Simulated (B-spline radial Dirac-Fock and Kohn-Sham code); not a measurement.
Form factor and incoherent scattering function of Th³⁰⁺

System: the Th³⁰⁺ ion, configuration [Kr] 4d10 4f14.

Method: relativistic Hartree-Fock (Dirac-Fock) wave functions, averaged over the configuration. Computed with a radial B-spline solver. f₀ is the Fourier transform of the spherical electron density, S the Waller-Hartree incoherent function, and s = sin θ/λ. The electron scattering factor follows from the Mott-Bethe formula f_e = 0.023934 Å⁻¹·(Z − f₀)/s².

| s (Å⁻¹) | f₀ | S | f_e (Å) |
| --- | --- | --- | --- |
| 0 | 60.000 | 0.000 | – |
| 0.05 | 59.907 | 0.066 | 288.103 |
| 0.1 | 59.627 | 0.263 | 72.694 |
| 0.15 | 59.166 | 0.587 | 32.799 |
| 0.2 | 58.530 | 1.031 | 18.830 |
| 0.25 | 57.726 | 1.587 | 12.359 |
| 0.3 | 56.767 | 2.245 | 8.838 |
| 0.35 | 55.663 | 2.993 | 6.709 |
| 0.4 | 54.429 | 3.818 | 5.321 |
| 0.45 | 53.081 | 4.707 | 4.364 |
| 0.5 | 51.634 | 5.649 | 3.673 |
| 0.6 | 48.511 | 7.639 | 2.758 |
| 0.7 | 45.193 | 9.702 | 2.189 |
| 0.8 | 41.806 | 11.767 | 1.802 |
| 0.9 | 38.464 | 13.786 | 1.523 |
| 1 | 35.258 | 15.731 | 1.310 |
| 1.1 | 32.260 | 17.586 | 1.142 |
| 1.2 | 29.517 | 19.348 | 1.005 |
| 1.4 | 24.884 | 22.615 | 0.795 |
| 1.6 | 21.372 | 25.593 | 0.642 |
| 1.8 | 18.813 | 28.339 | 0.526 |
| 2 | 16.967 | 30.885 | 0.437 |
| 2.5 | 14.044 | 36.381 | 0.291 |
| 3 | 11.927 | 40.605 | 0.208 |
| 3.5 | 9.991 | 43.752 | 0.156 |
| 4 | 8.311 | 46.149 | 0.122 |
| 5 | 6.075 | 49.613 | 0.080 |
| 6 | 4.986 | 52.013 | 0.057 |

f₀ starts at the number of electrons, 60, and has fallen to half at s ≈ 1.18 Å⁻¹. The sum of ⟨r²⟩ over the electrons is 5.079 bohr². For an ion f_e diverges as s goes to zero, because of the net charge.
